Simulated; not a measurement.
# A rate constant, worked out

An elementary step of GeNH$_{5}$O, singlet (GeNH₅O ([NH2][GeH2][OH]) → GeNH₃ ([NH][GeH2]) + H₂O; Ge–O, N–H broken or loosened, O–H formed or tightened). The start structure is the reactant molecule, and the electronic barrier above it is 2.469 eV by CCSD(T) at an estimated basis limit (MP2 extrapolated from triple and quadruple zeta, plus CCSD(T) − MP2 in triple zeta). Basis: def2-TZVPP and def2-QZVPP; cores frozen in the correlated methods. Filled d shells of the heavier atoms are correlated. The def2 sets are not built for correlating such inner shells, so the correlated values are less sure here. Extrapolation: Hartree–Fock as exp(−7.88 √X), correlation as X^−2.97. Harmonic wavenumbers at PBE0-D4/def2-TZVP, in cm⁻¹:

Start: 160, 237, 253, 494, 501, 689, 693, 706, 816, 852, 906, 932, 1581, 2153, 2205, 3572, 3669, 3901.

Saddle: 513i, 316, 362, 491, 513, 537, 686, 756, 826, 882, 939, 993, 1450, 2114, 2142, 2195, 3562, 3822.

Question: Work out the transition-state-theory rate constant at 800 K from these numbers alone (harmonic vibrations; rotation, path degeneracy and anharmonicity left out), and the Wigner tunnelling factor. Use 1 cm⁻¹ = 1.2398 × 10⁻⁴ eV and k_B = 8.617 × 10⁻⁵ eV/K.

Answer: Zero-point energies, half the sums: start 24320/2 cm⁻¹ = 1.5076 eV; saddle, real modes only, 22586/2 cm⁻¹ = 1.4002 eV.
Barrier with zero-point energy: 2.469 + 1.4002 − 1.5076 = 2.3616 eV.
k_BT = 0.06894 eV, so the barrier is 34.26 k_BT.
Vibrational partition functions from the zero-point level, ln q = −Σ ln(1 − exp(−hν/k_BT)): start 6.547, saddle 4.749.
k = (k_BT/h) exp(ln q‡ − ln q) exp(−E0/k_BT), with log₁₀(k_BT/h in s⁻¹) = 13.22: log₁₀ k = 13.22 + (-1.798 − 34.26)/2.3026 = -2.44, so k ≈ 4 × 10^(-3) s⁻¹.
Wigner factor: 1 + (hν‡/k_BT)²/24 = 1 + (0.92)²/24 = 1.04. A change of 1 kcal/mol (0.043 eV) in the barrier would change k by a factor of 1.9 at this temperature.

No T1 diagnostic of these runs exceeds 0.018.

Labels in which every atom is bracketed show which atoms are joined, not bond orders.

For scale, one of the runs: CCSD(T)/def2-TZVPP, 180 basis functions, launched by `dft run in.yaml --threads 4 --pin off --events-out ev --progress --plain --max-ram 9574MiB`. Hardware: 4 CPU threads of an Intel Xeon, shared host. Wall time 100 s; peak host memory 1.8 GiB.
